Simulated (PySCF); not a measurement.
The aim was a calculation of C4H5 (SMILES [C]1=CCC1), doublet (typed; the unrestricted solution is spin-contaminated), at a GFN2-xTB geometry with MP2/3-21G in PySCF.

Here is a job for PySCF.
```python
from pyscf import gto, scf, mp

mol = gto.M(
    atom='''
C 
C  1 1.320395
C  1 1.502616 2 97.826832
C  2 1.520047 1 90.938275 3 0.000000
H  2 1.070589 1 137.102250 3 180.000000
H  3 1.087141 1 115.243576 2 -114.994536
H  3 1.087141 6 110.128462 1 132.451960
H  4 1.089141 2 114.154792 5 64.587937
H  4 1.089141 8 111.006796 2 130.738712
''',
    basis='3-21g',
    spin=1,
    verbose=5,
)

mf = scf.UHF(mol)
mf.max_cycle = 2
mf.kernel()

pt = mp.MP2(mf)
pt.kernel()
print('E(MP2) = %.10f' % pt.e_tot)
```

Output, abridged:

```
multiplicity <S^2> = 0.75  2S+1 = 2
E1 = -415.0782937753697  E2 = 155.19081853020714  Ecoul = 177.44055906752646  Exc = -22.249740537319326
cycle= 1 E= -153.311058688858  delta_E=    1  |g|= 0.243  |ddm|= 2.14
  alpha mo_energy =
[-11.30686327 -11.27571415 -11.22487778 -11.22450607  -1.24804752
  -0.96375762  -0.9413126   -0.73555676  -0.69557513  -0.6445612
  -0.58041291  -0.56285924  -0.5337621   -0.38393974  -0.37027406
   0.1674682    0.25070113   0.27124855   0.28228614   0.29702241
   0.31983977   0.34763559   0.38629964   0.49948373   0.62003158
   0.88245317   0.90238372   0.91140937   0.95001333   0.96042481
   1.01383747   1.0196125    1.06759551   1.06948271   1.16756527
   1.2214905    1.24292238   1.2849586    1.29852571   1.33554368
   1.42069285   1.46485088   1.67864652   1.99757833   2.07050788
   2.5964309 ]
  beta  mo_energy =
[-11.3027911  -11.27219919 -11.2217684  -11.2114921   -1.21809421
  -0.94579648  -0.9097423   -0.72578394  -0.68936329  -0.56683667
  -0.55700102  -0.5398803   -0.52086892  -0.37217815   0.07701586
   0.18426402   0.25783418   0.27856409   0.2950338    0.306313
   0.32985139   0.35330576   0.39284419   0.53616105   0.63801388
   0.90237404   0.90648591   0.93064483   0.9612663    0.97165579
   1.0230009    1.05003328   1.07938747   1.1274714    1.17815459
   1.23238299   1.24721392   1.28967147   1.30236014   1.34121823
   1.43320101   1.47108704   1.68875107   2.00525534   2.08106034
   2.60375398]
multiplicity <S^2> = 0.75192396  2S+1 = 2.001923
E1 = -416.7802631994973  E2 = 156.8398109231215  Ecoul = 179.24634350032542  Exc = -22.406532577203933
cycle= 2 E= -153.364035720072  delta_E= -0.053  |g|= 0.108  |ddm|= 0.458
SCF not converged.
SCF energy = -153.364035720072 after 2 cycles  <S^2> = 0.75192396  2S+1 = 2.001923

******** <class 'pyscf.mp.ump2.UMP2'> ********
nocc = (np.int64(15), np.int64(14)), nmo = (46, 46)
E1 = -416.7802631994973  E2 = 156.8398109231215  Ecoul = 179.24634350032542  Exc = -22.406532577203933
transform (ia|jb) incore
Init E(MP2) = -0.352924250361495
cycle = 1  E_corr(MP2) = -0.349453449262911  dE = 0.0034708011  norm(t2) = 0.00930831
cycle = 2  E_corr(MP2) = -0.349581749444806  dE = -0.000128300182  norm(t2) = 0.000317984
cycle = 3  E_corr(MP2) = -0.349579377989123  dE = 2.37145568e-06  norm(t2) = 1.41325e-05
cycle = 4  E_corr(MP2) = -0.349579442806711  dE = -6.48175882e-08  norm(t2) = 5.98311e-07
E(UMP2) = -153.713615162878  E_corr = -0.349579442806711
E(SCS-UMP2) = -153.71314663292  E_corr = -0.349110912848365
E_corr(same-spin) = -0.0812127905996403
E_corr(oppo-spin) = -0.268366652207071
E(MP2) = -153.7136151629
```

**Question.** What went wrong, and how is it mended?

**Answer.** The correlated step ran on an unconverged SCF. The run doesn't converge: `SCF not converged.`. Mend: converge the SCF first.
```diff
 mf = scf.UHF(mol)
-mf.max_cycle = 2
 mf.kernel()
```
The mended run converges to -153.70795 Eh.
